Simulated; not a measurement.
PBE against PBE0 for GaF3. Each level is taken at its own relaxed geometries (where no basis is named, def2-TZVP; DFT functionals carry a dispersion term only where D3 is named).

The structure compared is the lowest at PBE0 among those that both levels reach and that pass the checks made (modes over 15 cm⁻¹, clear bonding, no singlet with degenerate open orbitals and, where defined, T1 under 0.022 for singlets or 0.03 for open shells and <S²> within 0.1 of the pure value). Its geometry at PBE0:

```xyz
4

Ga     0.0000     0.0000     0.0000
F     -1.4759    -0.8907     0.0351
F      0.0288     1.5956    -0.6529
F      1.4471    -0.7048     0.6179
```
Charge 0, spin multiplicity 1.

| quantity | PBE | r2SCAN | B3LYP (VWN5) | PBE0 | PBE − PBE0 |
|---|---|---|---|---|---|
| triplet above singlet (kcal/mol) | 97.1 | 99.6 | 102.9 | 105.3 | -8.2 |
| mean F–Ga bond of the singlet (Å) | 1.746 | 1.725 | 1.734 | 1.724 | +0.022 |
| highest mode of the singlet (cm⁻¹) | 712 | 752 | 739 | 754 | -42 |
| harmonic zero-point energy of the singlet (kcal/mol) | 3.71 | 3.90 | 3.85 | 3.93 | -0.23 |

Energy differences are electronic, without zero-point terms. Open shells are unrestricted. Singlets are unrestricted at PBE, r2SCAN, B3LYP (VWN5), PBE0. Only some starts were tried; other isomers or loose complexes may lie lower. Multiplicity 5 is left out (unconverged or unlike at the two levels, or too high above the lowest end found). Modes are matched by rank, not by symmetry. The multiplicity alone is fixed; the levels may sit in different spatial states. 

PBE0 is itself an approximate functional, so these are differences between two approximations. Differences are taken before rounding.
Like structures have the same bonds, angles within 12° and torsions within 30°; open shells and d-metal species must also agree within 0.045 Å and 12 % in the top mode, and such a diatomic may not be both longer by over 0.015 Å and stiffer by over 3 % at one level, to screen out the grossest mismatches of electronic state.
Bonds are judged by distance (1.2 times the sum of covalent radii, 1.32 for bridging hydrogen, 1.5 where pieces are held stiffly; atoms across a flat four-ring of two O, N, S or halogen bridges, and doubly bridged s-block atoms, are not joined).
